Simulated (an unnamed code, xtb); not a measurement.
# Relative energy of two isomers of C3H10SSi3

We compare I, `C#C[SiH2]C[SiH2]S[SiH3]`, a singlet, with II, `[SiH3]S[SiH2][C@@H]1C=C[SiH2]1`, a singlet. Both are isolated molecules in the gas phase, relaxed with B3LYP-D3(BJ)/def2-SVP; each stands in its lowest conformer found.

I (Å):

```xyz
17

C     1.3959    4.0192    1.9176
C     1.2839    2.8112    2.0192
C     0.1885    0.3675    0.5823
S     0.1690   -0.2108   -2.7244
Si    1.0985    0.9834    2.1131
Si    0.8941    0.9735   -1.0561
Si   -1.9544    0.0844   -2.4739
H     1.4959    5.0860    1.8311
H     2.4562    0.3735    2.1757
H     0.3528    0.6378    3.3560
H     0.2076   -0.7361    0.5874
H    -0.8692    0.6746    0.6502
H     0.5374    2.4031   -1.2617
H     2.3722    0.8054   -1.0926
H    -2.2543    1.5215   -2.2101
H    -2.6002   -0.3508   -3.7406
H    -2.4960   -0.7210   -1.3421
```

II (Å):

```xyz
17

C    -0.5685    0.3320    0.9560
C    -0.3214    1.2790   -0.2182
C    -1.0304    2.4134   -0.0199
S     0.1957   -0.9101    3.9389
Si   -0.9011   -2.6097    3.1858
Si    0.8942   -0.0629    2.0658
Si   -1.7526    1.7227    1.5611
H    -0.1259   -3.2973    2.1123
H    -1.1134   -3.5295    4.3351
H    -2.2233   -2.2092    2.6254
H     1.6111    1.1839    2.4486
H     1.8470   -1.0074    1.4112
H    -1.0642   -0.6112    0.6633
H     0.3386    1.0477   -1.0677
H    -1.0541    3.2930   -0.6660
H    -3.2031    1.3761    1.5699
H    -1.4113    2.3896    2.8505
```

Estimate which is lower in electronic energy at CCSD(T)/def2-SVP + ΔMP2/def2-TZVPP, and by roughly how much.

The CCSD(T)/def2-SVP + ΔMP2/def2-TZVPP calculation puts structure II lower, by 11.9 kJ/mol.

Level by level:

```json
{"level": "B3LYP-D3(BJ)/def2-SVP", "geometry": "B3LYP-D3(BJ)/def2-SVP", "E(II) − E(I) (kJ/mol)": "−25.0", "departure from the last row (kJ/mol)": "−13.0", "job, with rough time for the two": "optimisation, 4 min"}
{"level": "HF/def2-SVP", "geometry": "B3LYP-D3(BJ)/def2-SVP", "E(II) − E(I) (kJ/mol)": "−2.0", "departure from the last row (kJ/mol)": "+10.0", "job, with rough time for the two": "part of the CCSD(T) run"}
{"level": "MP2/def2-SVP", "geometry": "B3LYP-D3(BJ)/def2-SVP", "E(II) − E(I) (kJ/mol)": "−17.3", "departure from the last row (kJ/mol)": "−5.4", "job, with rough time for the two": "part of the CCSD(T) run"}
{"level": "CCSD(T)/def2-SVP", "geometry": "B3LYP-D3(BJ)/def2-SVP", "E(II) − E(I) (kJ/mol)": "−20.2", "departure from the last row (kJ/mol)": "−8.3", "job, with rough time for the two": "single point"}
{"level": "CCSD(T)/def2-SVP + ΔMP2/def2-TZVPP", "geometry": "B3LYP-D3(BJ)/def2-SVP", "E(II) − E(I) (kJ/mol)": "−11.9", "departure from the last row (kJ/mol)": "", "job, with rough time for the two": "single point, 73 s"}
```

As drawn, II has 1 C–C, 1 C=C in place of 1 C≡C. Structure I has no ring, II a 4-membered ring.

HF/def2-SVP finds them nearly level. The largest departure from CCSD(T)/def2-SVP + ΔMP2/def2-TZVPP is that of B3LYP-D3(BJ)/def2-SVP, 13.0 kJ/mol. Levels run at GFN2-xTB geometries aren't shown. The last row adds to CCSD(T) the change of the MP2 difference between the two basis sets, here +8.3 kJ/mol.

With thermal terms from frequencies at re-optimised GFN2-xTB minima (ideal gas, soft modes damped towards free rotors, one conformer each, 298.15 K, 1 atm): on the last row, ΔE + ΔZPE = −5.6, ΔH = −9.3, ΔG = −0.1 kJ/mol. In free energy the two are nearly level.

The correlated steps freeze 23 core orbitals. Mirror images aren't counted in ΔG. Codes used: unnamed code, xtb 6.7.1; the last row on 4 threads of AMD EPYC 7R43 64-Core Processor (Zen 3) on a shared host.

Wall time of the runs with 17 atoms in the input: unnamed code (10 runs), 0.3 s to 2.3 min each. They ran on 4 threads of AMD EPYC 7R43 (Zen 3). The machines were shared with other jobs. The unnamed code was a development build.
